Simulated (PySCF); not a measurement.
Species: C5H10F2Si.
Numbering: `[CH3:1][CH2:2][Si@@H:3]([F:4])[CH2:5]/[CH:6]=[CH:7]/[F:8]` (hydrogens: H9, H10, H11 on C1; H12, H13 on C2; H14 on Si3; H15, H16 on C5; H17 on C6; H18 on C7)

Structure used (GFN2-xTB), in Å, numbered top down from 1:
```xyz
18
C5H10F2Si angstrom
C     -2.844   -0.014    0.237
C     -1.388    0.373   -0.017
Si    -0.260   -1.128   -0.289
F     -0.815   -1.938   -1.579
C      1.517   -0.604   -0.748
C      2.194    0.135    0.348
C      2.488    1.420    0.291
F      3.077    2.060    1.322
H     -2.932   -0.600    1.149
H     -3.467    0.872    0.339
H     -3.228   -0.611   -0.586
H     -1.026    0.970    0.822
H     -1.347    1.023   -0.895
H     -0.301   -2.118    0.781
H      2.089   -1.503   -0.980
H      1.499    0.010   -1.649
H      2.436   -0.422    1.241
H      2.300    2.083   -0.540
```

Method used: TDDFT CAM-B3LYP/def2-SVPD, vertical, gas phase, core orbitals frozen in the response in PySCF.

Computed states:

```tsv
state	E (eV)	f
S1	6.55	0.159
S2	6.98	0.034
S3	7.13	0.018
S4	7.38	0.051
S5	7.65	0.086
S6	7.84	0.0070
S7	7.95	0.0094
S8	8.43	0.0092
```

Each state is given a Gaussian of 0.25 eV full width at half maximum, with ε(max) = 2.175×10⁸ f / Δν̃ (Δν̃ the width in cm⁻¹). The cross-section is σ = 3.8235×10⁻²¹ ε cm², given in Mb (10⁻¹⁸ cm²). The width is an assumption, not a result. The curve ends short of the highest state used, and states not computed would add to its high-energy end.

Problem. Give the broadened spectrum and its maxima.

Solution. 
(λ (nm), σ (Mb)): (158.3, 12.61), (159.1, 17.56), (159.9, 24.00), (160.6, 29.83), (161.4, 35.00), (162.2, 37.00), (163.0, 35.49), (163.7, 32.17), (164.5, 27.87), (165.3, 24.71), (166.1, 23.35), (166.8, 23.24), (167.6, 23.29), (168.4, 22.53), (169.1, 20.92), (169.9, 18.30), (170.7, 15.62), (171.5, 13.62), (172.2, 12.77), (173.0, 12.84), (173.8, 13.74), (174.6, 15.06), (175.3, 16.22), (176.1, 17.16), (176.9, 17.38), (177.7, 16.67), (178.4, 15.30), (179.2, 13.09), (180.0, 10.62), (180.8, 8.45), (181.5, 7.26), (182.3, 7.23), (183.1, 9.12), (183.9, 13.32), (184.6, 19.03), (185.4, 27.68), (186.2, 37.86), (186.9, 47.03), (187.7, 56.35), (188.5, 62.90), (189.3, 65.49), (190.0, 64.16), (190.8, 58.89), (191.6, 50.66), (192.4, 40.91), (193.1, 32.25), (193.9, 23.23), (194.7, 15.78), (195.5, 10.12), (196.2, 6.55), (197.0, 3.79), (197.8, 2.08), (198.6, 1.08), (199.3, 0.59), (200.1, 0.28), (200.9, 0.13)

Maxima: 189 nm (6.55 eV), ε about 17000, made up of S1 (100%); 177 nm (7.02 eV), ε about 4600, made up of S2 (76%) and S3 (24%); 167 nm (7.41 eV), ε about 6100, made up of S4 (86%) and S5 (13%) (hardly more than a shoulder); 162 nm (7.64 eV), ε about 9700, made up of S5 (96%) (ε in L mol⁻¹ cm⁻¹; maxima over ε = 5, shares over 10%).

Problem. On this curve, what absorbance would a 10⁻⁵ mol/L sample give at 193 nm over a 1 cm path?

Solution. 193 nm is 6.424 eV, where ε is about 8800 L mol⁻¹ cm⁻¹, so A = ε c l ≈ 0.088 (Beer–Lambert, with the gas-phase spectrum and the assumed width).

Problem. Coming from long wavelengths, where does ε first pass 100 L mol⁻¹ cm⁻¹?

Solution. At about 200 nm (6.21 eV), 0.34 eV below S1.

Problem. What would ε be at 6.55 eV, the highest of these maxima, with half the width (0.125 eV)?

Solution. About 34200 L mol⁻¹ cm⁻¹ against 17100, a factor of about 2.00; a lone state at its own centre would give exactly 2.

One conformer stands for the species.

Time and hardware: the TDDFT CAM-B3LYP/def2-SVPD run behind this (18 atoms in its input) took 84 s on one thread of Arm Neoverse V2, with a peak memory of 1.1 GiB. The host was shared, so the time is rough.
